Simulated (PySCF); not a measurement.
PySCF input file for C4H7O, SMILES C[CH]C(C)=O, multiplicity 2, ωB97X/def2-TZVP. Geometry optimised at B3LYP-D3(BJ)/def2-SVP. The isomer is the one that the SMILES or the coordinates give; other isomers of the formula were not compared. One conformer was computed; it need not be the lowest.

```python
import numpy as np
from pyscf import gto, scf, dft, lo
from pyscf.data import radii
from pyscf.prop.polarizability import uks as pol

mol = gto.M(
    atom='''
    C     0.09762261   -2.04502078    0.00000000
    C     0.68169378   -0.68274002   -0.00000000
    C    -0.14566255    0.50722977    0.00000000
    C     0.55842337    1.85422185   -0.00000000
    O    -1.37595034    0.42816109    0.00000000
    H    -0.99940604   -1.98817157   -0.00000000
    H     0.43166184   -2.62248905   -0.88216097
    H     0.43166184   -2.62248904    0.88216097
    H     1.77104108   -0.56496473    0.00000000
    H     1.20522788    1.95697412    0.88695714
    H    -0.19027496    2.65673249    0.00000000
    H     1.20522788    1.95697412   -0.88695713
    ''',
    basis='def2-TZVP',
    charge=0,
    spin=1,
    max_memory=1600,
    verbose=4,
)
mf = dft.UKS(mol, xc='wb97x').density_fit(auxbasis='def2-universal-jkfit')
mf.grids.level = 3
mf.conv_tol = 1e-10
mf.max_cycle = 100
mf.kernel()
fine, coarse = mf.grids, dft.Grids(mol).set(level=1).build(with_non0tab=True)
for _ in range(3):  # follow internal instabilities
    mf.grids = coarse
    mo, _, stable, _ = mf.stability(return_status=True, nroots=4)
    mf.grids = fine
    if stable:
        break
    mf.kernel(mf.make_rdm1(mo, mf.mo_occ))
mf.analyze()

# [left out here: the lines that compute and print the populations, bond orders and multipoles]
```

Program output:

```
PySCF version 2.14.0

[INPUT] verbose = 4
[INPUT] num. atoms = 12
[INPUT] num. electrons = 39
[INPUT] charge = 0
[INPUT] spin (= nelec alpha-beta = 2S) = 1
[INPUT] symmetry False subgroup None
[INPUT] Mole.unit = angstrom
[INPUT] Symbol           X                Y                Z      unit          X                Y                Z       unit  Magmom
[INPUT]  1 C      0.097622610000  -2.045020780000   0.000000000000 AA    0.184479996465  -3.864529193244   0.000000000000 Bohr   0.0
[INPUT]  2 C      0.681693780000  -0.682740020000   0.000000000000 AA    1.288214545020  -1.290191652080   0.000000000000 Bohr   0.0
[INPUT]  3 C     -0.145662550000   0.507229770000   0.000000000000 AA   -0.275262326106   0.958525347526   0.000000000000 Bohr   0.0
[INPUT]  4 C      0.558423370000   1.854221850000   0.000000000000 AA    1.055267230857   3.503971470684   0.000000000000 Bohr   0.0
[INPUT]  5 O     -1.375950340000   0.428161090000   0.000000000000 AA   -2.600169303602   0.809107197295   0.000000000000 Bohr   0.0
[INPUT]  6 H     -0.999406040000  -1.988171570000   0.000000000000 AA   -1.888603702836  -3.757099755947   0.000000000000 Bohr   0.0
[INPUT]  7 H      0.431661840000  -2.622489050000  -0.882160970000 AA    0.815722656026  -4.955786069171  -1.667042631081 Bohr   0.0
[INPUT]  8 H      0.431661840000  -2.622489040000   0.882160970000 AA    0.815722656026  -4.955786050274   1.667042631081 Bohr   0.0
[INPUT]  9 H      1.771041080000  -0.564964730000   0.000000000000 AA    3.346782596554  -1.067628609739   0.000000000000 Bohr   0.0
[INPUT] 10 H      1.205227880000   1.956974120000   0.886957140000 AA    2.277550610890   3.698145119662   1.676106078828 Bohr   0.0
[INPUT] 11 H     -0.190274960000   2.656732490000   0.000000000000 AA   -0.359567562763   5.020496792334   0.000000000000 Bohr   0.0
[INPUT] 12 H      1.205227880000   1.956974120000  -0.886957130000 AA    2.277550610890   3.698145119662  -1.676106059930 Bohr   0.0

nuclear repulsion = 166.435228016193
number of shells = 83
number of NR pGTOs = 286
number of NR cGTOs = 197
basis = def2-TZVP
ecp = {}


******** <class 'pyscf.df.df_jk.DFUKS'> ********
method = DFUKS
initial guess = minao
damping factor = 0
level_shift factor = 0
DIIS = <class 'pyscf.scf.diis.CDIIS'>
diis_start_cycle = 1
diis_space = 8
diis_damp = 0
SCF conv_tol = 1e-10
SCF conv_tol_grad = None
SCF max_cycles = 100
direct_scf = False
number electrons alpha = 20  beta = 19
XC library pyscf.dft.libxc version 7.1.2
    S. Lehtola, C. Steigemann, M. J. T. Oliveira, and M. A. L. Marques,  SoftwareX 7, 1–5 (2018)
XC functionals = wb97x
    J.-D. Chai and M. Head-Gordon,  J. Chem. Phys. 128, 084106 (2008)
radial grids:
    Treutler-Ahlrichs [JCP 102, 346 (1995); DOI:10.1063/1.469408] (M4) radial grids

becke partition: Becke, JCP 88, 2547 (1988); DOI:10.1063/1.454033
pruning grids: <function nwchem_prune>
grids dens level: 3
symmetrized grids: False
atomic radii adjust function: <function treutler_atomic_radii_adjust>
small_rho_cutoff = 0
Set gradient conv threshold to 1e-05
tot grids = 139216
******** <class 'pyscf.df.df.DF'> ********
auxbasis = def2-universal-jkfit
Create RSH-DF object <pyscf.df.df.DF object> for omega=0.3
******** <class 'pyscf.df.df.DF'> ********
auxbasis = auxmol.basis = def2-universal-jkfit
init E= -232.335796074025
  alpha nocc = 20  HOMO = -0.200638992132717  LUMO = 0.0158978956730067
  beta  nocc = 19  HOMO = -0.332706515859002  LUMO = -0.200638992132724

WARN: HOMO -0.200638992132717 >= LUMO -0.200638992132724

cycle= 1 E= -231.67939431408  delta_E= 0.656  |g|= 0.609  |ddm|= 1.76
  alpha nocc = 20  HOMO = -0.156700075492953  LUMO = 0.0923646481048834
  beta  nocc = 19  HOMO = -0.153072626866823  LUMO = -0.0596114754573343
  HOMO = -0.153072626867  LUMO = -0.0596114754573  gap/eV = 2.54321
cycle= 2 E= -231.505356889532  delta_E= 0.174  |g|= 0.962  |ddm|= 1.84
  alpha nocc = 20  HOMO = -0.318444016092695  LUMO = 0.114632360359631
  beta  nocc = 19  HOMO = -0.338481783367147  LUMO = -0.0446809834104052
  HOMO = -0.318444016093  LUMO = -0.0446809834104  gap/eV = 7.44947
cycle= 3 E= -231.841127088027  delta_E= -0.336  |g|= 0.0428  |ddm|= 1.33
  alpha nocc = 20  HOMO = -0.333342806000047  LUMO = 0.11564672980682
  beta  nocc = 19  HOMO = -0.351269066652407  LUMO = -0.0365345334022749
  HOMO = -0.333342806  LUMO = -0.0365345334023  gap/eV = 8.07656
cycle= 4 E= -231.843197050352  delta_E= -0.00207  |g|= 0.0251  |ddm|= 0.0942
  alpha nocc = 20  HOMO = -0.332578242176929  LUMO = 0.117923119555977
  beta  nocc = 19  HOMO = -0.351502200789596  LUMO = -0.0298148404754244
  HOMO = -0.332578242177  LUMO = -0.0298148404754  gap/eV = 8.23861
cycle= 5 E= -231.843892568809  delta_E= -0.000696  |g|= 0.0115  |ddm|= 0.0414
  alpha nocc = 20  HOMO = -0.334582771445572  LUMO = 0.117858994651904
  beta  nocc = 19  HOMO = -0.353595547845764  LUMO = -0.0287861740472444
  HOMO = -0.334582771446  LUMO = -0.0287861740472  gap/eV = 8.32115
[...]
pop of  2 C 2pz       0.37609 | 0.43010
pop of  2 C 3px       0.00636 | 0.00654
pop of  2 C 3py       0.00264 | 0.00278
pop of  2 C 3pz       0.00095 | 0.00070
pop of  2 C 4px       0.00047 | 0.00046
pop of  2 C 4py       0.00017 | 0.00017
pop of  2 C 4pz       0.00007 | 0.00004
pop of  2 C 3dxy      0.00274 | 0.00280
pop of  2 C 3dyz      0.00079 | 0.00011
pop of  2 C 3dz^2     0.00068 | 0.00071
pop of  2 C 3dxz      0.00316 | 0.00125
pop of  2 C 3dx2-y2    0.00058 | 0.00061
pop of  2 C 4dxy      0.00028 | 0.00028
pop of  2 C 4dyz      0.00005 | 0.00005
pop of  2 C 4dz^2     0.00002 | 0.00003
pop of  2 C 4dxz      0.00009 | 0.00005
pop of  2 C 4dx2-y2    0.00045 | 0.00045
pop of  2 C 4f-3      0.00012 | 0.00012
pop of  2 C 4f-2      0.00000 | 0.00000
pop of  2 C 4f-1      0.00021 | 0.00024
pop of  2 C 4f+0      0.00026 | 0.00024
pop of  2 C 4f+1      0.00033 | 0.00036
pop of  2 C 4f+2      0.00004 | 0.00003
pop of  2 C 4f+3      0.00059 | 0.00058
pop of  3 C 1s        0.99995 | 0.99995
pop of  3 C 2s        0.51719 | 0.51715
pop of  3 C 3s        0.00113 | 0.00114
pop of  3 C 4s        0.00067 | 0.00069
pop of  3 C 5s        0.00003 | 0.00004
pop of  3 C 2px       0.56241 | 0.56182
pop of  3 C 2py       0.53403 | 0.53298
pop of  3 C 2pz       0.56542 | 0.56062
pop of  3 C 3px       0.00163 | 0.00166
pop of  3 C 3py       0.00154 | 0.00156
pop of  3 C 3pz       0.00101 | 0.00100
pop of  3 C 4px       0.00025 | 0.00026
pop of  3 C 4py       0.00026 | 0.00027
pop of  3 C 4pz       0.00007 | 0.00006
pop of  3 C 3dxy      0.00072 | 0.00072
pop of  3 C 3dyz      0.00022 | 0.00003
pop of  3 C 3dz^2     0.00052 | 0.00052
pop of  3 C 3dxz      0.00077 | 0.00076
pop of  3 C 3dx2-y2    0.00066 | 0.00066
pop of  3 C 4dxy      0.00020 | 0.00020
pop of  3 C 4dyz      0.00008 | 0.00005
pop of  3 C 4dz^2     0.00009 | 0.00010
pop of  3 C 4dxz      0.00016 | 0.00007
pop of  3 C 4dx2-y2    0.00019 | 0.00019
pop of  3 C 4f-3      0.00010 | 0.00010
pop of  3 C 4f-2      0.00002 | 0.00001
pop of  3 C 4f-1      0.00001 | 0.00001
pop of  3 C 4f+0      0.00001 | 0.00001
pop of  3 C 4f+1      0.00059 | 0.00059
pop of  3 C 4f+2      0.00004 | 0.00003
pop of  3 C 4f+3      0.00034 | 0.00035
pop of  4 O 1s        0.99998 | 0.99998
pop of  4 O 2s        0.84998 | 0.84557
pop of  4 O 3s        0.00431 | 0.00461
pop of  4 O 4s        0.00021 | 0.00023
pop of  4 O 5s        0.00003 | 0.00003
pop of  4 O 2px       0.74066 | 0.73638
pop of  4 O 2py       0.94049 | 0.93980
pop of  4 O 2pz       0.80612 | 0.54390
pop of  4 O 3px       0.00083 | 0.00081
pop of  4 O 3py       0.00367 | 0.00412
pop of  4 O 3pz       0.00126 | 0.00025
pop of  4 O 4px       0.00003 | 0.00003
pop of  4 O 4py       0.00014 | 0.00016
pop of  4 O 4pz       0.00007 | 0.00001
pop of  4 O 3dxy      0.00113 | 0.00110
pop of  4 O 3dyz      0.00003 | 0.00000
pop of  4 O 3dz^2     0.00112 | 0.00106
pop of  4 O 3dxz      0.00158 | 0.00150
pop of  4 O 3dx2-y2    0.00309 | 0.00309
pop of  4 O 4dxy      0.00007 | 0.00007
pop of  4 O 4dyz      0.00001 | 0.00000
pop of  4 O 4dz^2     0.00009 | 0.00009
pop of  4 O 4dxz      0.00006 | 0.00002
pop of  4 O 4dx2-y2    0.00020 | 0.00020
pop of  4 O 4f-3      0.00008 | 0.00008
pop of  4 O 4f-2      0.00001 | 0.00000
pop of  4 O 4f-1      0.00000 | 0.00000
pop of  4 O 4f+0      0.00001 | 0.00002
pop of  4 O 4f+1      0.00009 | 0.00010
pop of  4 O 4f+2      0.00007 | 0.00005
pop of  4 O 4f+3      0.00021 | 0.00021
pop of  5 H 1s        0.42577 | 0.42494
pop of  5 H 2s        0.00255 | 0.00261
pop of  5 H 3s        0.00133 | 0.00135
pop of  5 H 2px       0.00043 | 0.00043
pop of  5 H 2py       0.00006 | 0.00007
pop of  5 H 2pz       0.00003 | 0.00000
pop of  6 H 1s        0.44925 | 0.41662
pop of  6 H 2s        0.00205 | 0.00185
pop of  6 H 3s        0.00111 | 0.00105
pop of  6 H 2px       0.00008 | 0.00002
pop of  6 H 2py       0.00014 | 0.00017
pop of  6 H 2pz       0.00027 | 0.00024
pop of  7 H 1s        0.44925 | 0.41662
pop of  7 H 2s        0.00205 | 0.00185
pop of  7 H 3s        0.00111 | 0.00105
pop of  7 H 2px       0.00008 | 0.00002
pop of  7 H 2py       0.00014 | 0.00017
pop of  7 H 2pz       0.00027 | 0.00024
pop of  8 H 1s        0.42570 | 0.45139
pop of  8 H 2s        0.00226 | 0.00227
pop of  8 H 3s        0.00127 | 0.00116
pop of  8 H 2px       0.00046 | 0.00049
pop of  8 H 2py       0.00004 | 0.00004
pop of  8 H 2pz       0.00036 | 0.00000
pop of  9 H 1s        0.43322 | 0.43531
pop of  9 H 2s        0.00193 | 0.00186
pop of  9 H 3s        0.00107 | 0.00106
pop of  9 H 2px       0.00015 | 0.00015
pop of  9 H 2py       0.00005 | 0.00004
pop of  9 H 2pz       0.00027 | 0.00028
pop of  10 H 1s        0.42908 | 0.43008
pop of  10 H 2s        0.00258 | 0.00266
pop of  10 H 3s        0.00123 | 0.00123
pop of  10 H 2px       0.00021 | 0.00021
pop of  10 H 2py       0.00021 | 0.00021
pop of  10 H 2pz       0.00001 | 0.00000
pop of  11 H 1s        0.43322 | 0.43531
pop of  11 H 2s        0.00193 | 0.00186
pop of  11 H 3s        0.00107 | 0.00106
pop of  11 H 2px       0.00015 | 0.00015
pop of  11 H 2py       0.00005 | 0.00004
pop of  11 H 2pz       0.00027 | 0.00028
In total            20.00000 | 19.00000
 [note: PySCF takes these on meta-Lowdin orbitals]
 ** Mulliken atomic charges   ( Nelec_alpha | Nelec_beta ) **
charge of  0C =     -0.33858  (     3.15177      3.18681 )
charge of  1C =     -0.07879  (     3.44036      2.63842 )
charge of  2C =      0.33952  (     2.78914      2.87134 )
charge of  3C =     -0.37391  (     3.19032      3.18359 )
charge of  4O =     -0.43911  (     4.35564      4.08347 )
charge of  5H =      0.14043  (     0.43018      0.42939 )
charge of  6H =      0.12716  (     0.45290      0.41993 )
charge of  7H =      0.12716  (     0.45290      0.41993 )
charge of  8H =      0.11457  (     0.43008      0.45535 )
charge of  9H =      0.12462  (     0.43669      0.43868 )
charge of  10H =      0.13230  (     0.43331      0.43439 )
charge of  11H =      0.12462  (     0.43669      0.43868 )
Dipole moment(X, Y, Z, Debye):  3.07207, -0.59107,  0.00000
Mulliken charges [-0.334  -0.1421  0.2417 -0.3665 -0.3673  0.1571  0.1288  0.1288  0.1531
  0.1292  0.1419  0.1292] spin [-2.860e-02  7.629e-01 -6.950e-02  1.270e-02  2.696e-01 -1.000e-04
  3.520e-02  3.520e-02 -1.290e-02 -1.500e-03 -1.600e-03 -1.500e-03]
lowdin charges [-0.3007 -0.0864 -0.3913 -0.2699  0.1026  0.1385  0.1359  0.1359  0.1383
  0.1322  0.1325  0.1322] spin [ 5.020e-02  6.265e-01  4.250e-02 -0.000e+00  2.330e-01  0.000e+00
  2.410e-02  2.410e-02  8.000e-04 -3.000e-04 -6.000e-04 -3.000e-04]
meta_lowdin charges [-0.3386 -0.0788  0.3395 -0.3739 -0.4391  0.1404  0.1272  0.1272  0.1146
  0.1246  0.1323  0.1246] spin [-3.500e-02  8.019e-01 -8.220e-02  6.700e-03  2.722e-01  8.000e-04
  3.300e-02  3.300e-02 -2.530e-02 -2.000e-03 -1.100e-03 -2.000e-03]
bond order C1-C2: Mayer 1.003, Wiberg (Lowdin) 1.391
bond order C1-C3: Mayer 0.002, Wiberg (Lowdin) 0.168
bond order C2-C3: Mayer 1.176, Wiberg (Lowdin) 1.414
bond order C2-C4: Mayer -0.039, Wiberg (Lowdin) 0.167
bond order C3-C4: Mayer 0.941, Wiberg (Lowdin) 1.229
bond order C2-O5: Mayer 0.028, Wiberg (Lowdin) 0.246
bond order C3-O5: Mayer 1.928, Wiberg (Lowdin) 2.515
bond order C4-O5: Mayer -0.028, Wiberg (Lowdin) 0.166
bond order C1-H6: Mayer 0.974, Wiberg (Lowdin) 0.885
bond order C1-H7: Mayer 0.957, Wiberg (Lowdin) 0.882
bond order C1-H8: Mayer 0.957, Wiberg (Lowdin) 0.882
bond order C2-H9: Mayer 0.944, Wiberg (Lowdin) 0.858
bond order C4-H10: Mayer 0.961, Wiberg (Lowdin) 0.893
bond order C4-H11: Mayer 0.985, Wiberg (Lowdin) 0.899
bond order C4-H12: Mayer 0.961, Wiberg (Lowdin) 0.893
dipole / D [ 3.0721 -0.5911  0.    ] traceless quadrupole (Buckingham) / D A [[-4.8178  1.6184  0.    ]
 [ 1.6184  4.6802 -0.    ]
 [ 0.     -0.      0.1377]]
ESP charges [-0.4368 -0.0747  0.6101 -0.657  -0.4968  0.1485  0.1443  0.1443  0.0989
  0.1618  0.1955  0.1618]
Isotropic polarizability 51.7351092459
Polarizability anisotropy 20.4697020704
 [note: PySCF takes this from the diagonal elements only; the xy element, -1.654 bohr^3, is left out, so the full anisotropy is slightly larger]
```

The run converged.

Cost: around 6 core-minutes (rough).
